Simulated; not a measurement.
Wavefunction ladder for `C[Si]C(C)C`

Z-matrix (Å, degrees):
```
C
Si 1 1.897
H 1 1.091 2 112.5
H 1 1.101 2 105.7 3 116.4
H 1 1.094 2 115.3 3 -126.3
C 2 1.914 1 100.2 3 162.1
C 6 1.520 2 119.1 1 40.1
C 6 1.536 2 102.3 1 -83.6
H 6 1.097 2 106.5 1 163.8
H 7 1.096 6 111.2 2 -178.3
H 7 1.093 6 111.5 2 -58.7
H 7 1.094 6 111.9 2 61.8
H 8 1.095 6 110.8 2 -167.1
H 8 1.098 6 112.8 2 -47.5
H 8 1.094 6 111.3 2 73.5
```

Total charge 0; spin multiplicity 1. All single points use the PBE0-D4/def2-TZVP geometry. It is one conformer, not always the lowest. Frozen core, restricted reference. CBS rows extrapolate triple and quadruple zeta; past MP2 they add the triple-zeta difference.

| basis | HF (Eh) | MP2 corr. | CCSD corr. | (T) | CCSD(T) total |
| --- | --- | --- | --- | --- | --- |
| def2-SVP | -445.96576 | -0.66585 | -0.73912 | -0.02282 | -446.72770 |
| def2-TZVPP | -446.23768 | -0.81692 | -0.87946 | -0.03581 | -447.15295 |
| def2-QZVPP | -446.25380 | -0.86839 | – | – | – |
| CBS(def2) | -446.25601 | -0.90652 | -0.96907 | as TZ | -447.26089 |

Wall times of runs on this molecule (15 atoms): PBE0-D4/def2-SVP single point, 1.4 s; CCSD(T)/def2-SVP single point, 9 s; MP2/def2-QZVPP single point, 44 s; CCSD(T)/def2-TZVPP single point, 18 min. They ran on 4 threads of Arm Neoverse V1. The hosts were shared, so the times are rough. The program was a development build.
